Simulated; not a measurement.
C₄H₇ClSi, SMILES `C#C[Si](C)(C)Cl` at its PBE0-D4/def2-TZVP geometry, where that method's forces vanish. Total charge 0; spin multiplicity 1.

```
atom   x (Å)   y (Å)   z (Å)
  C1  -1.350   2.522   0.046
  C2  -0.862   1.437  -0.154
 Si3  -0.100  -0.202  -0.415
  C4  -0.740  -1.397   0.852
  C5   1.748  -0.040  -0.404
 Cl6  -0.686  -0.859  -2.284
  H7  -1.784   3.480   0.218
  H8  -0.468  -1.063   1.857
  H9  -1.827  -1.470   0.797
 H10  -0.317  -2.391   0.689
 H11   2.089   0.330   0.566
 H12   2.219  -1.008  -0.593
 H13   2.077   0.661  -1.174
```

(1) For each bond, give half the difference of the two atoms' forces along it (eV/Å; positive pushes the atoms apart) under PBE-D4, r2SCAN-D4, B3LYP-D4, ωB97M-V in def2-TZVPP. (Best estimate.)

Results:

(1) Computed: 
```csv
bond,length (Å),PBE-D4,r2SCAN-D4,B3LYP-D4,ωB97M-V
C1–C2,1.206,0.97,0.39,-0.01,-0.27
C1–H7,1.066,-0.36,-0.23,-0.09,0.04
C2–Si3,1.827,-0.56,-0.23,-0.02,0.25
Si3–C4,1.855,0.00,0.00,0.05,-0.04
Si3–C5,1.855,0.01,0.00,0.05,-0.03
Si3–Cl6,2.066,0.19,0.07,0.18,0.04
C4–H8,1.093,0.10,-0.01,-0.05,-0.04
C4–H9,1.091,0.10,0.00,-0.04,-0.03
C4–H10,1.092,0.10,-0.01,-0.05,-0.04
C5–H11,1.093,0.10,-0.01,-0.05,-0.04
C5–H12,1.092,0.10,-0.01,-0.05,-0.04
C5–H13,1.091,0.10,0.00,-0.04,-0.03
```

B3LYP here is the variant with VWN-RPA as its local correlation; programs differ in this.

Wall-clock times of runs on this molecule (13 atoms): PBE0-D4/def2-TZVPP single point, 2.3 s; PBE-D4/def2-TZVPP single point, 2.6 s; B3LYP-D4/def2-TZVPP single point, 2.9 s; PBE0-D4/def2-TZVP relaxation, 12 s. They ran on one NVIDIA H100 GPU, with 2 threads of AMD EPYC 7R13. The hosts and some GPUs were shared, so the times are rough. The program was a development build.
